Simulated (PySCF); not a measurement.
Members of one series of related molecules.

All values: B3LYP/def2-SVPD (PySCF) at PBE0-D3(BJ)/def2-SVP geometries, gas phase, one conformer each. Core orbitals are frozen in the response; Δα² is half the sum of the squared differences of the principal polarisabilities.

(1) Rank by polarisability anisotropy Δα, highest first.
A. `[F:1][C:2]([F:3])([F:4])[SiH:5]1[CH2:6][CH2:7][O:8][CH2:9][CH2:10]1` with C2–Si5–C6–C7 -155°, Si5–C6–C7–O8 54°, C6–C7–O8–C9 -73°, C7–O8–C9–C10 74°
B. `[F:1][SiH:2]1[CH2:3][CH2:4][O:5][CH2:6][CH2:7]1` with F1–Si2–C3–C4 -79°, Si2–C3–C4–O5 -54°, C3–C4–O5–C6 73°, C4–O5–C6–C7 -73°
C. `[F:1][CH:2]([F:3])[SiH:4]1[CH2:5][CH2:6][O:7][CH2:8][CH2:9]1` with F1–C2–Si4–C5 -52°, C2–Si4–C5–C6 79°, Si4–C5–C6–O7 54°, C5–C6–O7–C8 -74°, C6–O7–C8–C9 74°
D. `[CH3:1][S:2][SiH:3]1[CH2:4][CH2:5][O:6][CH2:7][CH2:8]1` with C1–S2–Si3–C4 64°, S2–Si3–C4–C5 74°, Si3–C4–C5–O6 56°, C4–C5–O6–C7 -74°, C5–O6–C7–C8 73°

(2) Rank by HOMO energy, lowest first.
A. `F[SiH]1CCOCC1`
B. `C1COCC[SiH]1C(F)(F)F`
C. `O1CC[SiH](SC)CC1`

(3) Rank by vertical ionisation energy (ΔSCF), highest first.
A. `FC(F)(F)[SiH]1CCOCC1`
B. `F[SiH]1CCOCC1`
C. `CS[SiH]1CCOCC1`

Answers

(1) D (3.42 Å³), A (2.48 Å³), B (2.01 Å³), C (1.57 Å³).

(2) B (-7.57 eV), A (-7.37 eV), C (-6.54 eV).

(3) A (9.73 eV), B (9.61 eV), C (8.57 eV).

All values together:

| SMILES | formula | μ (D) | HOMO (eV) | LUMO (eV) | α (Å³) | Δα (Å³) | electrons | α per electron (Å³) | ΔSCF removal energy (eV) |
| --- | --- | --- | --- | --- | --- | --- | --- | --- | --- |
| FC(F)(F)[SiH]1CCOCC1 | C5H9F3OSi | 2.50 | -7.57 | 0.03 | 13.34 | 2.48 | 88 | 0.152 | 9.73 |
| CS[SiH]1CCOCC1 | C5H12OSSi | 1.52 | -6.54 | -0.07 | 16.29 | 3.42 | 80 | 0.204 | 8.57 |
| F[SiH]1CCOCC1 | C4H9FOSi | 0.83 | -7.37 | 0.19 | 11.06 | 2.01 | 64 | 0.173 | 9.61 |
| FC(F)[SiH]1CCOCC1 | C5H10F2OSi | 1.68 | -7.31 | 0.18 | 13.17 | 1.57 | 80 | 0.165 | 9.51 |

Conformers: `[F:1][C:2]([F:3])([F:4])[SiH:5]1[CH2:6][CH2:7][O:8][CH2:9][CH2:10]1` with C2–Si5–C6–C7 -155°, Si5–C6–C7–O8 54°, C6–C7–O8–C9 -73°, C7–O8–C9–C10 74°; `[CH3:1][S:2][SiH:3]1[CH2:4][CH2:5][O:6][CH2:7][CH2:8]1` with C1–S2–Si3–C4 64°, S2–Si3–C4–C5 74°, Si3–C4–C5–O6 56°, C4–C5–O6–C7 -74°, C5–O6–C7–C8 73°; `[F:1][SiH:2]1[CH2:3][CH2:4][O:5][CH2:6][CH2:7]1` with F1–Si2–C3–C4 -79°, Si2–C3–C4–O5 -54°, C3–C4–O5–C6 73°, C4–O5–C6–C7 -73°; `[F:1][CH:2]([F:3])[SiH:4]1[CH2:5][CH2:6][O:7][CH2:8][CH2:9]1` with F1–C2–Si4–C5 -52°, C2–Si4–C5–C6 79°, Si4–C5–C6–O7 54°, C5–C6–O7–C8 -74°, C6–O7–C8–C9 74°.

Timing: 4 timed runs behind this (TDDFT B3LYP/def2-SVPD; inputs of 16 to 20 atoms) took 6.9 to 15 min of wall time each, on one thread of Arm Neoverse N1. The hosts were shared with other jobs, which can slow a run.
